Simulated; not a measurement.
No2+, configuration [Rn] 5f12 7p2 (not the ground configuration).

Calculated with a radial shooting solver on a logarithmic mesh with Libxc functionals: scalar-relativistic Kohn-Sham, SCAN, spin-unpolarised, spherical densities, finite nucleus; meta-GGA in the generalised Kohn-Sham scheme; Fermi nuclear charge, rms radius 5.9 fm (estimated from 0.836 A^(1/3) + 0.57 fm).

Energy parts (hartree):
total: -36545.0408
kinetic: 45166.2342
electron-nucleus: -94424.2059
Hartree: 13284.3860
exchange-correlation: -571.4552

Orbitals (lengths in bohr, moments of r in powers of bohr; r(max) is where P^2 peaks; r(90%) holds 90 % of the orbital's charge):
| orbital | occ. | eigenvalue (hartree) | <1/r> | <r> | r(max) | r(90%) |
|---|---|---|---|---|---|---|
| 1s | 2 | -5516.939 | 149.8 | 0.01161 | 0.006631 | 0.0218 |
| 2s | 2 | -1077.401 | 35.42 | 0.04867 | 0.04081 | 0.0765 |
| 2p | 6 | -857.7130 | 27.63 | 0.04691 | 0.03612 | 0.0770 |
| 3s | 2 | -282.1868 | 12.90 | 0.1260 | 0.1165 | 0.186 |
| 3p | 6 | -222.4227 | 10.75 | 0.1328 | 0.1220 | 0.199 |
| 3d | 10 | -178.5522 | 9.828 | 0.1217 | 0.1005 | 0.188 |
| 4s | 2 | -77.20336 | 5.648 | 0.2701 | 0.2584 | 0.386 |
| 4p | 6 | -57.72517 | 4.820 | 0.2956 | 0.2812 | 0.426 |
| 4d | 10 | -40.92476 | 4.340 | 0.3055 | 0.2837 | 0.450 |
| 4f | 14 | -24.20678 | 3.995 | 0.2946 | 0.2423 | 0.451 |
| 5s | 2 | -18.83128 | 2.618 | 0.5461 | 0.5238 | 0.768 |
| 5p | 6 | -12.56382 | 2.220 | 0.6195 | 0.5886 | 0.878 |
| 5d | 10 | -6.72769 | 1.876 | 0.7112 | 0.6526 | 1.03 |
| 5f | 12 | -1.40617 | 1.349 | 0.9771 | 0.7756 | 1.53 |
| 6s | 2 | -3.46354 | 1.120 | 1.188 | 1.090 | 1.68 |
| 6p | 6 | -1.99298 | 0.8704 | 1.478 | 1.319 | 2.12 |
| 7p | 2 | -0.52255 | 0.3324 | 3.725 | 3.412 | 5.26 |

The highest occupied level is 7p at -14.219 eV. The electron density at the nucleus is 1.636e+07 e/bohr^3 (large components only). The density falls to 0.001 e/bohr^3 at r = 5.00 bohr. Summed over all electrons, <r^2> = 74.83 bohr^2, which gives a Langevin (diamagnetic) susceptibility term of -59.3 x 10^-6 cm^3/mol.

Time and hardware: the calculation behind this took 0.16 s on one thread (processor not recorded).
